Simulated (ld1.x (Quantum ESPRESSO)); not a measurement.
# Pseudopotential generation for aluminium: PAW, PBE, scalar-relativistic.

ld1.x (Quantum ESPRESSO) 7.5 was run on this input:

```
&input
   title='Al', zed=13., rel=1, dft='PBE', iswitch=3,
   config='[Ne] 3s1.75 3p1.25',
   nld=2, rlderiv=1.95, eminld=-3.0, emaxld=5.0, deld=0.02
 /
 &inputp
   pseudotype=3, lpaw=.true., tm=.true., lloc=-1, rcloc=1.60,
   nlcc=.true., new_core_ps=.true.,
   which_augfun='BESSEL', rmatch_augfun=1.10,
   file_pseudopw='Al.UPF', file_wfcaegen='ae.wfc', file_wfcncgen='nc.wfc', file_beta='beta', file_chi='chi', file_wfcusgen='us.wfc'
 /
4
3S  1  0   1.75   0.00  1.25  1.70  0.0
3S  1  0   0.00   1.75  1.25  1.70  0.0
3P  2  1   1.25   0.00  1.30  1.80  0.0
3P  2  1   0.00   4.95  1.30  1.80  0.0
 &test
   configts(1)='3s1.75 3p1.25'
 /
```

Command:

```bash
ld1.x < Al.in > Al.out
```

Resulting log (shortened: banner, matrices, multipoles, cross overlaps and the repeated all-electron block are left out):

```
Program LD1 v.7.5
     --------------------------- All-electron run ----------------------------

     Al
     scalar relativistic calculation

     atomic number is 13.00
     dft =PBE   lsd =0 sic =0 latt =0  beta=0.20 tr2=1.0E-14
     Exchange-correlation= PBE
                           (   1   4   3   4   0   0   0)
     mesh =1135 r(mesh) = 100.48924 a.u. xmin = -7.00 dx = 0.01250
     1 Ry =  13.60569312 eV, c = 137.03599908

     n l     nl                  e(Ry)          e(Ha)          e(eV)
     1 0     1S 1( 2.00)      -111.1027       -55.5514     -1511.6295
     2 0     2S 1( 2.00)        -7.9846        -3.9923      -108.6366
     2 1     2P 1( 6.00)        -5.1531        -2.5766       -70.1119
     3 0     3S 1( 1.75)        -0.5859        -0.2930        -7.9717
     3 1     3P 1( 1.25)        -0.2116        -0.1058        -2.8793

     final scf error:  9.5E-15 reached in  22 iterations

     Etot =    -485.277342 Ry,    -242.638671 Ha,   -6602.534589 eV

     Ekin =     486.159712 Ry,     243.079856 Ha,    6614.539852 eV
     Encl =   -1160.178535 Ry,    -580.089267 Ha,  -15785.033115 eV
     Eh   =     225.578659 Ry,     112.789329 Ha,    3069.154008 eV
     Exc  =     -36.837178 Ry,     -18.418589 Ha,    -501.195333 eV

     normalization and overlap integrals

     s(1S/1S) =  1.000000  <r> =   0.1202  <r2> =    0.0195  r(max) =   0.0779
     s(2S/2S) =  1.000000  <r> =   0.6260  <r2> =    0.4699  r(max) =   0.4954
     s(2P/2P) =  1.000000  <r> =   0.6033  <r2> =    0.4628  r(max) =   0.4264
     s(3S/3S) =  1.000000  <r> =   2.5300  <r2> =    7.4721  r(max) =   2.0856
     s(3P/3P) =  1.000000  <r> =   3.4015  <r2> =   13.9350  r(max) =   2.6118

     ------------------------ End of All-electron run ------------------------

     --------------------- Generating PAW atomic setup --------------------

      Generating local potential from pseudized AE potential:
      Matching radius rcloc =   1.6000

      Local pseudo, rcloc= 1.584 Estimated cut-off energy=     9.28 Ry

      Computing core charge for nlcc:

       r > 1.33 : true rho core
      Core charge pseudized with two Bessel functions
      Integrated core pseudo-charge :   3.55
      Wfc-us  3S rcutus= 1.708  Estimated cut-off energy=    14.31 Ry
      Wfc-us  3S rcutus= 1.708  Estimated cut-off energy=    17.87 Ry
      Wfc-us  3P rcutus= 1.795  Estimated cut-off energy=    21.88 Ry
      Wfc-us  3P rcutus= 1.795  Estimated cut-off energy=    35.11 Ry

     Required augmentation: BESSEL   radius:    1.100000
     Suggested rho cutoff for augmentation:  44.83 Ry

     Estimated PAW energy =  -39.137635 Ryd

     ------------------- End of pseudopotential generation -------------------

     Computing logarithmic derivative in   1.94706
     Computing logarithmic derivative in   1.94706
     Computing the partial wave expansion
     R is outside the sphere for l=    0 j= 0.00
     R is outside the sphere for l=    0 j= 0.00
     R is outside the sphere for l=    1 j= 0.00
     R is outside the sphere for l=    1 j= 0.00

     ---------------------- Testing the pseudopotential ----------------------

     Al
     scalar relativistic calculation

     atomic number is 13.00   valence charge is  3.00
     dft = SLA  PW   PBX  PBC   lsd =0 sic =0 latt =0  beta=0.20 tr2=1.0E-14
     mesh =1135 r(mesh) = 100.48924 xmin = -7.00 dx = 0.01250

     n l     nl             e AE (Ry)        e PS (Ry)    De AE-PS (Ry)
     1 0     3S   1( 1.75)       -0.58591       -0.58591        0.00000
     2 1     3P   1( 1.25)       -0.21163       -0.21163       -0.00000

     eps = 1.3E-16  iter =  3

     Etot =    -485.277342 Ry,    -242.638671 Ha,   -6602.534589 eV
     Etotps =   -39.137636 Ry,     -19.568818 Ha,    -532.494670 eV

     Ekin =       5.497870 Ry,       2.748935 Ha,      74.802337 eV
     Encl =     -10.639092 Ry,      -5.319546 Ha,    -144.752218 eV
     Ehrt =       2.840761 Ry,       1.420381 Ha,      38.650522 eV
     Ecxc =     -36.837176 Ry,     -18.418588 Ha,    -501.195311 eV
     (Ecc =      -4.915626 Ry,      -2.457813 Ha,     -66.880503 eV)

     ---------------------- End of pseudopotential test ----------------------
```

Generation and configuration tests took about 0.94 s on one core of a shared server CPU.

Transferability test of the new file with ld1.x, input:

```
&input
   title='Al', zed=13., rel=1, dft='PBE', iswitch=2,
   config='[Ne] 3s1.75 3p1.25'
 /
 &test
   file_pseudo='Al.UPF', nconf=8,
   configts(1)='3s1.75 3p1.25',
   configts(2)='3s2 3p1',
   configts(3)='3s2 3p0',
   configts(4)='3s1 3p0',
   configts(5)='3s1 3p2',
   configts(6)='3s0 3p3',
   configts(7)='3s2 3p0.5',
   configts(8)='3s1 3p1'
 /
```

```bash
ld1.x < Al.test.in > Al.test.out
```

Pseudopotential blocks of its output, shortened (energy terms left out):

```
     ---------------------- Testing the pseudopotential ----------------------

     n l     nl             e AE (Ry)        e PS (Ry)    De AE-PS (Ry)
     1 0     3S   1( 1.75)       -0.58591       -0.58591        0.00000
     2 1     3P   1( 1.25)       -0.21163       -0.21163       -0.00000

     eps = 1.3E-16  iter =  3

     Etot =    -485.277342 Ry,    -242.638671 Ha,   -6602.534589 eV
     Etotps =   -39.137636 Ry,     -19.568818 Ha,    -532.494670 eV

     ---------------------- End of pseudopotential test ----------------------

          ---------------------- Testing the pseudopotential ----------------------

     n l     nl             e AE (Ry)        e PS (Ry)    De AE-PS (Ry)
     1 0     3S   1( 2.00)       -0.56982       -0.56979       -0.00004
     2 1     3P   1( 1.00)       -0.19934       -0.19934        0.00000

     eps = 1.2E-16  iter =  6

     Etot =    -485.370441 Ry,    -242.685221 Ha,   -6603.801276 eV
     Etotps =   -39.230735 Ry,     -19.615367 Ha,    -533.761338 eV
     dEtot_ae =      -0.093100 Ry
     dEtot_ps =      -0.093098 Ry,   Delta E=      -0.000001 Ry

     ---------------------- End of pseudopotential test ----------------------
```

The test run then stopped with an error in new_paw_hamiltonian: “negative rho”.
